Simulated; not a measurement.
Reactions of C2H7FSSi (`FC[SiH2]CS`).

Calculated with an electronic-structure code (gas phase, PBE0-D4/def2-TZVP geometries, no zero-point term in ΔE). CCSD(T)/CBS is the MP2 limit (def2-TZVPP, def2-QZVPP) plus CCSD(T) − MP2 in def2-TZVPP, frozen cores. This one scheme is used for every species. Elements past krypton have def2 core potentials. For I outer-core shells are correlated without core-valence functions, which leaves a few kJ/mol of doubt a bond. One conformer a species, not always the lowest. Close contacts that the SMILES don't draw, and that count in the energies: S···B 2.15 Å in `CBCS`.

Q: Order these by ΔE at CCSD(T)/CBS, lowest first. (An estimate is asked.)
A. `FC[SiH2]CS` + `CBC` → `C[SiH2]CF` + `CBCS`
B. `FC[SiH2]CS` + H–F → `FC[SiH2]CF` + H₂S
C. `FC[SiH2]CS` + `CCS` → `SC[SiH2]S` + `CCCF`
D. `FC[SiH2]CS` + `O=COCI` → `FC[SiH2]CI` + `O=COCS`
E. `FC[SiH2]CS` + difluoromethane → `FCC(F)F` + `[SiH3]CS`
F. `FC[SiH2]CS` + H₂ → `C[SiH2]CF` + H₂S

A: C (-1.11 eV), F (-0.79 eV), A (-0.21 eV), D (-0.12 eV), E (+0.01 eV), B (+0.66 eV).

Largest T1 diagnostic: 0.015, for `O=COCS`.

Wall times of runs on species here: PBE0-D4/def2-TZVP vibrational analysis (14 runs), 0.15 s to 3.7 min each. They ran on 2 to 4 threads of various Arm Neoverse and Intel Xeon processors (where recorded). Some shared hosts; development build.
